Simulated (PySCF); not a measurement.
BCl$_{3}$ (SMILES ClB(Cl)Cl), singlet, geometry from GFN2-xTB.

Input for PySCF:
```python
from pyscf import gto, scf, dft

mol = gto.M(
    atom='''
B    -0.00012924    0.00017465   -0.01065182
Cl    0.02666439    1.72290836    0.02897049
Cl    1.47887022   -0.88426276   -0.03139692
Cl   -1.50549659   -0.83869697    0.00555932
''',
    basis='cc-pvdz',
    verbose=4,
    symmetry=True,
)

mf = dft.RKS(mol)
mf.xc = 'm062x'
mf.kernel()
mf.analyze()
```

Problem. What does this run give for the HOMO energy, nuclear repulsion energy, dipole moment, HOMO-LUMO gap?

Solution. 
HOMO energy: -10.30 eV
nuclear repulsion energy: 232.0026 Eh
dipole moment: 0.02 D (only because boron sits slightly out of the chlorine plane in this geometry; planar BCl$_{3}$ has none by symmetry)
HOMO-LUMO gap: 9.79 eV
